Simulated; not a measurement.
Relaxation of Yb(CH2SiH3)3 (C₃H₁₅Si₃Yb) with UKS r2SCAN-D4/def2-SVP.

```sh
$ dft run in.yaml --threads 4 --pin off --events-out ev --progress --plain --max-ram 6963MiB
```

```yaml
crystal:
  periodic: [false, false, false]
  atoms:
    - {symbol: Yb, position_ang: [-0.019520, -0.050560, 0.233940]}
    - {symbol: C, position_ang: [2.431310, -0.107810, 0.458310]}
    - {symbol: Si, position_ang: [3.165910, 0.383900, -1.201520]}
    - {symbol: H, position_ang: [2.809710, 0.586580, 1.225800]}
    - {symbol: H, position_ang: [2.813240, -1.105510, 0.727000]}
    - {symbol: H, position_ang: [2.660270, -0.529720, -2.263530]}
    - {symbol: H, position_ang: [2.740110, 1.765100, -1.544940]}
    - {symbol: H, position_ang: [4.632630, 0.367840, -1.306520]}
    - {symbol: C, position_ang: [-1.226070, 2.075180, -0.006620]}
    - {symbol: Si, position_ang: [-1.554140, 2.564910, 1.779470]}
    - {symbol: H, position_ang: [-0.646590, 2.873570, -0.494970]}
    - {symbol: H, position_ang: [-2.185040, 2.009350, -0.542860]}
    - {symbol: H, position_ang: [-2.348810, 1.491950, 2.447140]}
    - {symbol: H, position_ang: [-0.255190, 2.672030, 2.507160]}
    - {symbol: H, position_ang: [-2.271770, 3.822040, 2.033080]}
    - {symbol: C, position_ang: [-1.224380, -2.177690, 0.483180]}
    - {symbol: Si, position_ang: [-1.604250, -2.797320, -1.251550]}
    - {symbol: H, position_ang: [-0.648240, -2.951870, 1.013940]}
    - {symbol: H, position_ang: [-2.171050, -2.065470, 1.035060]}
    - {symbol: H, position_ang: [-2.437820, -1.790750, -1.964750]}
    - {symbol: H, position_ang: [-0.336260, -2.959980, -2.012740]}
    - {symbol: H, position_ang: [-2.324030, -4.075770, -1.354090]}
basis:
  gaussian: {orbitals: def2-SVP}
magnetization: {spin_polarized: true, initial_magnetization: 1}
hamiltonian: {xc: r2scan, dispersion: d4}
scf: {lower_state_search: "off"}
output: {orbitals: {seedname: orbitals}}
relax: {f_tol: 0.03, max_steps: 70}
```

It took 23 min on 4 threads of Arm Neoverse V1 on a shared host, peak host memory 0.78 GiB.

Positions (Å) and forces (eV/Å) at steps 1, 2, 3, 4, 6, 7, 8, 9, 10, 11, 12, 13, 14 of 51:

```xyz
22
step=1 energy=-58503.7036 eV
Yb   -0.020   -0.051    0.234    0.136   -0.198    0.104
C     2.431   -0.108    0.458   -0.471    0.097   -0.573
Si    3.166    0.384   -1.202   -0.487   -0.157    0.634
H     2.810    0.587    1.226   -0.086    0.196    0.177
H     2.813   -1.106    0.727   -0.084   -0.255    0.054
H     2.660   -0.530   -2.264   -0.142   -0.113   -0.230
H     2.740    1.765   -1.545   -0.136    0.255   -0.146
H     4.633    0.368   -1.307    0.572   -0.034   -0.013
C    -1.226    2.075   -0.007    0.078   -0.159    0.621
Si   -1.554    2.565    1.779    0.213   -0.389   -0.571
H    -0.647    2.874   -0.495    0.267    0.030   -0.119
H    -2.185    2.009   -0.543   -0.161   -0.209   -0.125
H    -2.349    1.492    2.447   -0.042   -0.189    0.132
H    -0.255    2.672    2.507    0.187   -0.064    0.139
H    -2.272    3.822    2.033   -0.278    0.503    0.028
C    -1.224   -2.178    0.483    0.284    0.374   -0.599
Si   -1.604   -2.797   -1.252    0.196    0.429    0.695
H    -0.648   -2.952    1.014    0.258   -0.049    0.101
H    -2.171   -2.065    1.035   -0.186    0.203    0.107
H    -2.438   -1.791   -1.965   -0.085    0.203   -0.191
H    -0.336   -2.960   -2.013    0.230    0.025   -0.198
H    -2.324   -4.076   -1.354   -0.263   -0.499   -0.025
22
step=2 energy=-58503.9049 eV
Yb    0.002   -0.075    0.261   -0.286    0.409   -0.107
C     2.295   -0.118    0.430    0.503   -0.015   -0.170
Si    3.097    0.372   -1.191   -0.210   -0.084    0.231
H     2.617    0.586    1.225   -0.034    0.031    0.019
H     2.641   -1.127    0.728    0.007   -0.037   -0.008
H     2.594   -0.528   -2.281   -0.027   -0.046   -0.061
H     2.673    1.758   -1.571   -0.023    0.068   -0.009
H     4.588    0.341   -1.268    0.112   -0.018    0.037
C    -1.172    1.980    0.029   -0.120    0.191    0.224
Si   -1.536    2.533    1.781    0.126   -0.214   -0.385
H    -0.553    2.733   -0.499    0.025   -0.048    0.029
H    -2.112    1.856   -0.546    0.029   -0.052    0.030
H    -2.322    1.456    2.472   -0.048   -0.027    0.059
H    -0.238    2.629    2.531    0.053    0.021    0.066
H    -2.265    3.819    1.990   -0.060    0.110    0.010
C    -1.141   -2.066    0.453   -0.171   -0.441   -0.191
Si   -1.565   -2.745   -1.242    0.121    0.197    0.269
H    -0.542   -2.811    1.013    0.036   -0.030   -0.003
H    -2.075   -1.897    1.028   -0.008    0.058    0.004
H    -2.392   -1.741   -1.989   -0.038    0.046   -0.028
H    -0.303   -2.910   -2.034    0.071   -0.018   -0.052
H    -2.294   -4.046   -1.318   -0.057   -0.102    0.035
22
step=3 energy=-58503.9306 eV
Yb   -0.027   -0.024    0.230    0.091   -0.171   -0.003
C     2.294   -0.153    0.421    0.147    0.074   -0.108
Si    3.083    0.339   -1.197   -0.063   -0.079    0.150
H     2.606    0.552    1.220    0.000    0.005   -0.002
H     2.633   -1.167    0.717   -0.076    0.019   -0.011
H     2.578   -0.561   -2.292    0.003    0.002   -0.015
H     2.657    1.730   -1.571   -0.007    0.024   -0.006
H     4.580    0.303   -1.260    0.019    0.006   -0.015
C    -1.201    2.025    0.044   -0.090    0.136    0.142
Si   -1.552    2.563    1.793    0.035   -0.062   -0.166
H    -0.573    2.766   -0.488   -0.012   -0.013    0.016
H    -2.137    1.881   -0.530    0.016    0.005    0.019
H    -2.342    1.491    2.495   -0.014    0.002   -0.001
H    -0.255    2.661    2.552    0.007    0.010   -0.002
H    -2.282    3.855    2.002   -0.012    0.026    0.009
C    -1.106   -2.083    0.443   -0.102   -0.092   -0.117
Si   -1.529   -2.746   -1.248    0.083    0.052    0.158
H    -0.501   -2.826    1.000    0.023    0.070   -0.016
H    -2.035   -1.900    1.022   -0.012   -0.006    0.000
H    -2.360   -1.738   -1.993   -0.013    0.018   -0.010
H    -0.267   -2.915   -2.048   -0.006   -0.011   -0.015
H    -2.264   -4.052   -1.312   -0.018   -0.014   -0.009
22
step=4 energy=-58503.9380 eV
Yb   -0.024   -0.029    0.221    0.025   -0.023   -0.011
C     2.307   -0.144    0.415    0.010   -0.011   -0.005
Si    3.097    0.335   -1.197   -0.015   -0.008    0.033
H     2.633    0.548    1.220   -0.022   -0.023   -0.018
H     2.605   -1.172    0.706   -0.022    0.027    0.003
H     2.591   -0.562   -2.295    0.003    0.003    0.005
H     2.674    1.728   -1.573    0.012    0.003   -0.008
H     4.597    0.298   -1.262   -0.005    0.002   -0.013
C    -1.209    2.030    0.058   -0.018    0.014    0.024
Si   -1.561    2.573    1.796    0.012   -0.031    0.015
H    -0.580    2.767   -0.476   -0.002   -0.006   -0.008
H    -2.145    1.883   -0.515    0.007   -0.002   -0.005
H    -2.356    1.506    2.500   -0.003    0.017    0.001
H    -0.264    2.676    2.556   -0.011    0.007   -0.001
H    -2.290    3.869    2.002    0.002    0.003   -0.008
C    -1.118   -2.088    0.436    0.011   -0.008    0.002
Si   -1.531   -2.754   -1.248    0.003    0.001    0.030
H    -0.478   -2.806    0.988   -0.014    0.031   -0.005
H    -2.046   -1.928    1.024    0.037    0.002   -0.015
H    -2.363   -1.745   -1.994   -0.002   -0.004   -0.010
H    -0.270   -2.925   -2.052   -0.007    0.000    0.006
H    -2.269   -4.059   -1.311   -0.001    0.005   -0.014
22
step=6 energy=-58503.9411 eV
Yb   -0.018   -0.019    0.187   -0.004    0.026   -0.024
C     2.305   -0.155    0.400   -0.003   -0.012    0.028
Si    3.111    0.313   -1.203    0.018    0.009   -0.028
H     2.619    0.532    1.211    0.004    0.002    0.005
H     2.571   -1.188    0.698    0.006    0.007   -0.005
H     2.599   -0.580   -2.302   -0.002    0.001    0.000
H     2.706    1.710   -1.585    0.003   -0.006    0.004
H     4.610    0.263   -1.271   -0.008   -0.005    0.003
C    -1.232    2.032    0.089    0.008   -0.053   -0.012
Si   -1.582    2.592    1.820   -0.012    0.005    0.041
H    -0.605    2.763   -0.457   -0.002    0.013   -0.001
H    -2.166    1.873   -0.485   -0.007    0.007    0.002
H    -2.392    1.546    2.537    0.003    0.013   -0.006
H    -0.289    2.703    2.583   -0.005    0.001   -0.003
H    -2.302    3.898    2.000    0.007   -0.007   -0.009
C    -1.095   -2.079    0.418    0.008    0.022    0.022
Si   -1.517   -2.760   -1.253   -0.011   -0.015   -0.023
H    -0.440   -2.775    0.977   -0.005   -0.006   -0.003
H    -2.014   -1.912    1.016   -0.007   -0.006    0.003
H    -2.348   -1.755   -2.007    0.005   -0.001    0.002
H    -0.259   -2.941   -2.058    0.000   -0.001    0.000
H    -2.262   -4.062   -1.314    0.004    0.007    0.004
22
step=7 energy=-58503.9436 eV
Yb    0.000   -0.004    0.138   -0.027    0.072   -0.016
C     2.317   -0.163    0.386    0.005   -0.029    0.029
Si    3.136    0.289   -1.214    0.031    0.009   -0.031
H     2.625    0.521    1.201    0.012    0.019    0.013
H     2.559   -1.200    0.693    0.017    0.002   -0.014
H     2.608   -0.597   -2.311   -0.007    0.000   -0.004
H     2.754    1.693   -1.598   -0.004   -0.009    0.007
H     4.634    0.214   -1.284   -0.006   -0.006    0.009
C    -1.267    2.020    0.122    0.013   -0.097   -0.023
Si   -1.610    2.603    1.848   -0.036    0.022    0.024
H    -0.652    2.751   -0.439    0.001    0.021    0.004
H    -2.204    1.851   -0.443   -0.010    0.007    0.013
H    -2.441    1.588    2.581    0.016    0.011   -0.012
H    -0.318    2.722    2.611    0.004   -0.009    0.001
H    -2.311    3.925    1.992    0.011   -0.015   -0.006
C    -1.078   -2.057    0.402    0.007    0.051    0.013
Si   -1.505   -2.759   -1.259   -0.011   -0.009   -0.014
H    -0.416   -2.740    0.969    0.004   -0.029   -0.004
H    -1.993   -1.884    1.003   -0.031   -0.008    0.005
H    -2.328   -1.758   -2.028    0.004    0.000    0.003
H    -0.249   -2.958   -2.061    0.008   -0.003   -0.005
H    -2.260   -4.056   -1.310    0.001    0.002    0.008
22
step=8 energy=-58503.9445 eV
Yb    0.070    0.051    0.019   -0.249    0.296    0.078
C     2.372   -0.195    0.354    0.043   -0.147    0.029
Si    3.215    0.222   -1.242    0.041   -0.001   -0.033
H     2.670    0.482    1.178    0.020    0.045    0.026
H     2.557   -1.240    0.676    0.019    0.063   -0.056
H     2.636   -0.638   -2.336    0.001    0.012    0.000
H     2.889    1.642   -1.625   -0.004   -0.031    0.018
H     4.708    0.082   -1.326   -0.033   -0.002    0.014
C    -1.382    1.969    0.199    0.085   -0.175   -0.110
Si   -1.690    2.617    1.915   -0.108    0.048   -0.003
H    -0.814    2.710   -0.405   -0.024   -0.022    0.037
H    -2.334    1.764   -0.331    0.056   -0.020    0.051
H    -2.566    1.677    2.696    0.069    0.041   -0.060
H    -0.397    2.744    2.668    0.025   -0.021    0.007
H    -2.340    3.978    1.971    0.048   -0.118   -0.003
C    -1.041   -1.970    0.363    0.056    0.082   -0.016
Si   -1.476   -2.737   -1.267   -0.003    0.032    0.016
H    -0.375   -2.626    0.957   -0.003   -0.066   -0.019
H    -1.950   -1.776    0.965   -0.057    0.000   -0.004
H    -2.274   -1.749   -2.083    0.011   -0.016    0.011
H    -0.220   -2.988   -2.058    0.006   -0.002   -0.001
H    -2.256   -4.020   -1.286    0.002    0.001    0.019
22
step=9 energy=-58503.9551 eV
Yb    0.053    0.052    0.093   -0.081    0.168    0.025
C     2.368   -0.197    0.369    0.044   -0.137    0.041
Si    3.192    0.240   -1.232    0.013   -0.002   -0.049
H     2.683    0.475    1.192    0.003    0.020    0.012
H     2.577   -1.243    0.675   -0.009    0.082   -0.044
H     2.624   -0.621   -2.330    0.009    0.015    0.013
H     2.845    1.658   -1.604    0.003   -0.021    0.012
H     4.687    0.122   -1.316   -0.028    0.000    0.012
C    -1.362    1.989    0.153    0.030   -0.120   -0.063
Si   -1.665    2.602    1.880   -0.137    0.024    0.018
H    -0.798    2.739   -0.441   -0.012   -0.043    0.023
H    -2.314    1.780   -0.375    0.036   -0.007    0.040
H    -2.511    1.620    2.646    0.060    0.055   -0.046
H    -0.363    2.721    2.624    0.022   -0.011    0.001
H    -2.338    3.947    1.986    0.051   -0.092    0.002
C    -1.055   -1.984    0.386    0.044    0.100    0.007
Si   -1.483   -2.725   -1.259   -0.005    0.015    0.017
H    -0.399   -2.662    0.969   -0.016   -0.019   -0.026
H    -1.971   -1.801    0.981   -0.034   -0.016   -0.011
H    -2.288   -1.733   -2.060    0.009   -0.015    0.006
H    -0.226   -2.963   -2.053   -0.003    0.001    0.004
H    -2.255   -4.013   -1.285    0.002    0.003    0.004
22
step=10 energy=-58503.9791 eV
Yb    0.108    0.151    0.158   -0.176    0.139    0.023
C     2.427   -0.268    0.364    0.075   -0.177    0.081
Si    3.230    0.193   -1.244   -0.010   -0.023   -0.093
H     2.778    0.373    1.201   -0.021   -0.020   -0.030
H     2.612   -1.330    0.636   -0.080    0.198   -0.065
H     2.634   -0.636   -2.354    0.031    0.049    0.054
H     2.898    1.626   -1.576    0.002   -0.042    0.018
H     4.723    0.056   -1.348   -0.045    0.007    0.021
C    -1.473    1.965    0.132    0.079   -0.089   -0.121
Si   -1.714    2.572    1.874   -0.260    0.045   -0.057
H    -0.972    2.736   -0.502   -0.083   -0.167    0.114
H    -2.436    1.686   -0.348    0.197    0.020    0.101
H    -2.532    1.585    2.666    0.103    0.092   -0.069
H    -0.384    2.689    2.570    0.044   -0.031   -0.006
H    -2.380    3.922    2.002    0.085   -0.131    0.028
C    -1.029   -1.881    0.395    0.112    0.081    0.022
Si   -1.454   -2.647   -1.242    0.023    0.037   -0.002
H    -0.398   -2.576    0.987   -0.051    0.020   -0.056
H    -1.957   -1.699    0.975   -0.018   -0.002   -0.016
H    -2.251   -1.670   -2.071    0.014   -0.029    0.020
H    -0.197   -2.915   -2.029   -0.025    0.008    0.023
H    -2.233   -3.932   -1.245    0.003    0.015    0.008
22
step=11 energy=-58503.9858 eV
Yb    0.151    0.254    0.241   -0.117   -0.096    0.028
C     2.466   -0.337    0.355   -0.001   -0.126    0.172
Si    3.247    0.157   -1.255   -0.004   -0.016    0.031
H     2.870    0.246    1.218   -0.060   -0.118   -0.180
H     2.584   -1.426    0.573   -0.097    0.364   -0.069
H     2.645   -0.639   -2.382    0.025    0.044    0.052
H     2.919    1.604   -1.537    0.004   -0.047   -0.003
H     4.740    0.025   -1.357   -0.027    0.016   -0.018
C    -1.561    1.928    0.099   -0.071    0.006   -0.198
Si   -1.766    2.541    1.842   -0.137   -0.037   -0.063
H    -1.110    2.697   -0.579   -0.160   -0.205    0.195
H    -2.516    1.557   -0.346    0.394    0.113    0.138
H    -2.527    1.533    2.664    0.061    0.115   -0.088
H    -0.395    2.627    2.477    0.038   -0.014   -0.004
H    -2.405    3.893    2.038    0.081   -0.128    0.003
C    -1.002   -1.771    0.419    0.089   -0.013    0.089
Si   -1.418   -2.547   -1.215    0.002    0.000   -0.058
H    -0.399   -2.492    1.016   -0.046    0.087   -0.070
H    -1.943   -1.593    0.980    0.011    0.027   -0.018
H    -2.220   -1.590   -2.059    0.027   -0.011    0.020
H    -0.161   -2.833   -1.995   -0.027    0.018    0.021
H    -2.198   -3.833   -1.198    0.015    0.022    0.020
22
step=12 energy=-58504.0043 eV
Yb    0.132    0.212    0.266   -0.032    0.108    0.000
C     2.451   -0.294    0.365    0.035   -0.156    0.165
Si    3.239    0.193   -1.244   -0.037    0.031    0.013
H     2.875    0.271    1.228   -0.091   -0.112   -0.160
H     2.542   -1.385    0.572   -0.003    0.247   -0.037
H     2.644   -0.607   -2.368    0.003    0.004    0.019
H     2.904    1.634   -1.537    0.020   -0.023   -0.003
H     4.731    0.068   -1.345   -0.005    0.001    0.001
C    -1.522    1.912    0.078   -0.163   -0.007   -0.154
Si   -1.730    2.520    1.818   -0.046   -0.021   -0.034
H    -1.084    2.682   -0.599   -0.079   -0.150    0.124
H    -2.469    1.529   -0.364    0.259    0.100    0.096
H    -2.501    1.522    2.632    0.027    0.037   -0.037
H    -0.355    2.585    2.451    0.020   -0.026    0.007
H    -2.348    3.873    2.037    0.045   -0.044   -0.017
C    -1.037   -1.793    0.436    0.068   -0.037    0.068
Si   -1.436   -2.550   -1.210   -0.014   -0.014   -0.002
H    -0.440   -2.516    1.032   -0.047    0.037   -0.041
H    -1.983   -1.612    0.988    0.026    0.012   -0.016
H    -2.232   -1.585   -2.048    0.008   -0.003    0.007
H    -0.172   -2.819   -1.982   -0.002    0.004    0.008
H    -2.210   -3.839   -1.206    0.008    0.011   -0.008
22
step=13 energy=-58504.0096 eV
Yb    0.121    0.236    0.247   -0.004   -0.148    0.053
C     2.432   -0.291    0.358   -0.009    0.125   -0.078
Si    3.230    0.215   -1.237   -0.038   -0.076   -0.036
H     2.860    0.267    1.214   -0.029   -0.060    0.059
H     2.518   -1.378    0.539    0.015   -0.006    0.055
H     2.635   -0.584   -2.362    0.011    0.026   -0.020
H     2.908    1.658   -1.532    0.003    0.003    0.011
H     4.721    0.078   -1.333    0.006    0.014    0.000
C    -1.549    1.895    0.075    0.163   -0.010    0.049
Si   -1.715    2.503    1.811   -0.204   -0.048   -0.003
H    -1.059    2.637   -0.585   -0.062    0.027   -0.096
H    -2.483    1.523   -0.377   -0.010    0.054   -0.007
H    -2.550    1.547    2.603    0.000    0.009    0.045
H    -0.350    2.496    2.469    0.066   -0.067   -0.061
H    -2.254    3.883    2.020    0.016    0.061    0.027
C    -1.031   -1.786    0.450    0.027    0.066   -0.071
Si   -1.428   -2.550   -1.196    0.034    0.005    0.007
H    -0.438   -2.504    1.050   -0.003   -0.012    0.017
H    -1.984   -1.604    0.988    0.014    0.021    0.035
H    -2.215   -1.583   -2.041    0.005    0.004    0.006
H    -0.161   -2.825   -1.960   -0.004    0.002   -0.001
H    -2.208   -3.835   -1.201    0.004    0.010    0.009
22
step=14 energy=-58504.0332 eV
Yb    0.111    0.244    0.287    0.055   -0.043    0.065
C     2.417   -0.287    0.362    0.009    0.107   -0.093
Si    3.214    0.228   -1.232   -0.009   -0.011   -0.012
H     2.849    0.258    1.225   -0.012   -0.034    0.049
H     2.497   -1.374    0.535    0.013   -0.048    0.052
H     2.625   -0.556   -2.369   -0.002    0.002   -0.011
H     2.899    1.674   -1.513   -0.014    0.012    0.008
H     4.706    0.100   -1.324    0.013   -0.011    0.002
C    -1.566    1.883    0.036    0.037   -0.011    0.078
Si   -1.709    2.466    1.781   -0.078    0.033   -0.031
H    -1.088    2.630   -0.626   -0.013    0.059   -0.096
H    -2.501    1.514   -0.408   -0.071    0.018   -0.048
H    -2.570    1.536    2.576   -0.006    0.013    0.031
H    -0.317    2.351    2.395    0.002   -0.069   -0.032
H    -2.149    3.878    2.039    0.059   -0.036    0.024
C    -1.027   -1.775    0.477   -0.012    0.008   -0.053
Si   -1.415   -2.526   -1.177    0.020    0.008    0.021
H    -0.451   -2.506    1.079    0.002    0.000    0.022
H    -1.982   -1.580    1.006    0.007   -0.001    0.026
H    -2.194   -1.550   -2.018   -0.004    0.009   -0.001
H    -0.147   -2.798   -1.938    0.004   -0.006    0.001
H    -2.200   -3.808   -1.191    0.000    0.001   -0.002
```

In the def2 sets Yb takes a core potential; there is no spin–orbit coupling. With an open 4f shell the SCF may have ended on a state above the lowest. The relaxation made no stability test and no search for a lower SCF solution. No other spin state of charge 0 was run.
